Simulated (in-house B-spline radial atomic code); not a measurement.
Successive ionisation energies of plutonium; each step leads to the configuration of the next row (after the last: [Xe] 4f14 5d10 5f5/2(2) 6s2 6p1/2(2)). Dirac energy differences include first-order Breit, QED and recoil terms. NIST's values go from ground level to ground level; the uncertainty of those that are theory runs from under 0.1 % in few-electron ions to several per cent in heavy many-electron ones. Computed with an all-electron radial atomic-structure program (B-spline basis): Dirac-Hartree-Fock, jj configuration that fills j = l - 1/2 first, finite nuclei.

A number in brackets counts the electrons of a j subshell.

```tsv
ion	configuration	ionisation energy (eV)	tabulated value (eV)	tabulated kind	computed minus tabulated (eV)	highest orbital	largest mean radius (bohr)
Pu	[Rn] 5f5/2(6) 7s2	4.91	6.02576	measured	-1.12	7s1/2	4.4791
Pu+	[Rn] 5f5/2(6) 7s1	10.61	11.5	semi-empirical	-0.89	7s1/2	4.0201
Pu2+	[Rn] 5f5/2(6)	19.28	21.1	semi-empirical	-1.82	5f5/2	1.8497
Pu3+	[Rn] 5f5/2(5)	33.56	35	semi-empirical	-1.44	5f5/2	1.7859
Pu4+	[Rn] 5f5/2(4)	49.14	49	tabulated theory	0.14	5f5/2	1.7265
Pu5+	[Rn] 5f5/2(3)	76.76	80	tabulated theory	-3.24	5f5/2	1.6724
Pu6+	[Xe] 4f14 5d10 5f5/2(3) 6s2 6p1/2(2) 6p3/2(3)	90.02	95	tabulated theory	-4.98	5f5/2	1.6394
Pu7+	[Xe] 4f14 5d10 5f5/2(3) 6s2 6p1/2(2) 6p3/2(2)	103.68	109	tabulated theory	-5.32	5f5/2	1.6097
Pu8+	[Xe] 4f14 5d10 5f5/2(3) 6s2 6p1/2(2) 6p3/2(1)	117.70	124	tabulated theory	-6.30	5f5/2	1.5819
Pu9+	[Xe] 4f14 5d10 5f5/2(3) 6s2 6p1/2(2)	128.24	139	tabulated theory	-10.76	5f5/2	1.411
```

**Question.** Where is the largest jump?

**Answer.** From Pu to Pu+, by a factor of 2.16 (4.91 to 10.615 eV); the highest orbital goes from 7s1/2 to 7s1/2.

**Question.** How far is this level of theory from the measured and semi-empirical values?

**Answer.** Over those 4 rows the differences run from -1.82 to -0.885 eV (mean absolute value 1.3 eV). The calculation leaves out correlation and, in open shells, the multiplet splittings that an average leaves out.

Timing: 11 timed runs behind this took 1.5 to 2 s of wall time each (median 1.7 s), on one thread (processor not recorded).
